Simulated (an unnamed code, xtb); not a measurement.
**C2H6AlO: 8 structures ranked**

8 gas-phase structures of C2H6AlO, found in a search over its isomers (lower ones may exist). Each was relaxed with GFN2-xTB; where two conformers were screened, the lower at r2SCAN-D4/def2-SVP is listed:

A. `CC[O][AlH]`, a doublet
B. `C[O][Al][CH3]`, a doublet
C. `[CH2][CH2][AlH][OH]`, a doublet
D. `C[CH][O][AlH2]`, a doublet
E. `[CH2]C[O][AlH2]`, a doublet
F. a doublet given by its coordinates
G. `C[CH][AlH][OH]`, a doublet
H. `C[CH2][Al][OH]`, a doublet

F (Å):

```xyz
10

C     0.9663   -1.3959   -0.7947
C     0.0310   -1.7058    0.3129
Al   -0.3139    0.2229   -0.4300
O    -1.5800    0.5235   -1.4295
H     2.0095   -1.2846   -0.5269
H     0.8156   -1.9400   -1.7215
H    -0.7289   -2.4532    0.1098
H     0.4668   -1.7935    1.3006
H     0.2284    1.3968    0.3658
H    -2.3114    0.7073   -2.0008
```

Close contacts (Å): C1–C2 1.48, C1–Al3 2.10, C2–Al3 2.10, Al3–O4 1.64, C1–H5 1.08, C1–H6 1.09, C2–H7 1.09, C2–H8 1.08, Al3–H9 1.52, O4–H10 0.95.

Question: Make a reasoned guess at their ranking by r2SCAN-D4/def2-SVP single-point energy.

Answer: Calculated order at r2SCAN-D4/def2-SVP: H (0.0), B (7.3), G (9.6), F (9.7), A (11.6), C (16.7), D (21.7), E (33.6) kcal/mol. Less than 1 kcal/mol parts G and F, so the order within that pair means little.

Energies above the lowest of each column, in kcal/mol; the last columns are at B3LYP/6-31G* geometries and were run for some of them only (a dash: not run or not comparable):

| structure | GFN2-xTB | HF/STO-3G | r2SCAN-D4/def2-SVP | B3LYP/6-31G* | CCSD(T)/def2-SVP + ΔMP2/def2-TZVPP |
| --- | --- | --- | --- | --- | --- |
| H | 7.4 | 14.8 | 0.0 | 0.0 | 0.0 |
| B | 12.4 | 9.7 | 7.3 | 3.4 | 10.0 |
| G | 14.2 | 5.3 | 9.6 | 11.6 | – |
| F | 9.5 | 26.2 | 9.7 | 10.6 | – |
| A | 0.0 | 15.7 | 11.6 | – | – |
| C | 17.5 | 20.9 | 16.7 | – | – |
| D | 4.7 | 0.0 | 21.7 | – | – |
| E | 16.9 | 16.5 | 33.6 | – | – |

CCSD(T)/def2-SVP + ΔMP2/def2-TZVPP puts H lowest of those it was run on; GFN2-xTB picks A, HF/STO-3G picks D. Flexible structures stand in one conformer each, not always the lowest. Frequencies (B3LYP/6-31G*) were run for B, H alone. Open shells are spin-unrestricted. ΔMP2 is the change of the MP2 energy from the smaller to the larger basis.

Over these structures GFN2-xTB departs from r2SCAN-D4/def2-SVP by 8.8 kcal/mol on average once a common shift is removed. The r2SCAN-D4/def2-SVP energy: about 5.1 s on a shared host (unnamed code, xtb 6.7.1 (Pople sets with spherical d functions)).

Hardware used for the timed runs behind this: one thread of Arm Neoverse V1. The machines were shared, and the unnamed code was a development build.
